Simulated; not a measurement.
Reactions of `N[Si](O)(Cl)[SbH2]`.

Computed with an electronic-structure code on PBE0-D4/def2-TZVP structures; ΔE is electronic, products minus reactants. CCSD(T)/CBS adds triple-zeta CCSD(T) − MP2 to the extrapolated MP2 energy (def2 sets, frozen cores). This one scheme is used for every species. Elements past krypton have def2 core potentials. For Sb outer-core shells are correlated without core-valence functions, which leaves a few kJ/mol of doubt a bond. Each species was taken in one conformer, which may not be the lowest.

Task: Order these by ΔE at CCSD(T)/CBS, lowest first. (An estimate is asked.)
A. `N[Si](O)(Cl)[SbH2]` + `CCN` → `CC[Si](N)(O)Cl` + `[NH2][SbH2]`
B. `N[Si](O)(Cl)[SbH2]` + `OC[SiH2]F` → `OC[SiH2][SbH2]` + `N[Si](O)(F)Cl`
C. `N[Si](O)(Cl)[SbH2]` + `C[SiH2]Cl` → `C[Si](N)(O)Cl` + `Cl[SiH2][SbH2]`
D. `N[Si](O)(Cl)[SbH2]` + `C[SiH](C)[AlH2]` → `C[SiH]([AlH2])[SbH2]` + `C[Si](N)(O)Cl`
E. `N[Si](O)(Cl)[SbH2]` + `CC(C)F` → `N[Si](O)(F)Cl` + `C[CH](C)[SbH2]`
F. `N[Si](O)(Cl)[SbH2]` + CH₄ → `C[Si](N)(O)Cl` + stibine

Result: E (-159.9 kJ/mol), D (-51.0 kJ/mol), B (-31.1 kJ/mol), A (-23.0 kJ/mol), C (-6.6 kJ/mol), F (+27.6 kJ/mol).

Largest T1 diagnostic: 0.014, for `[SbH3]`.

Wall times of runs on species here: PBE0-D4/def2-TZVP vibrational analysis (15 runs), 1.7 s to 4 min each. They ran on 2 to 4 threads of various AMD EPYC, Arm Neoverse and Intel Xeon processors (where recorded), plus one NVIDIA H100 GPU for one of the runs. Some shared hosts and GPUs; development build.
